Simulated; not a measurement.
Input:

Input:
```yaml
crystal:
  periodic: [false, false, false]
  atoms:
    - {symbol: Be, position_ang: [0.00000000, 0.00000000, 0.00000000]}
    - {symbol: Cl, position_ang: [-0.00000000, -0.00000000, -1.80410498]}
    - {symbol: Cl, position_ang: [0.00000000, 0.00000000, 1.80410498]}
basis:
  gaussian:
    orbitals: def2-TZVPD
hamiltonian:
  xc: {name: wB97X}
```

### Question
Predict the final energy.

### Answer
-935.31323 Eh (wB97X/def2-TZVPD). The basis has 114 functions.
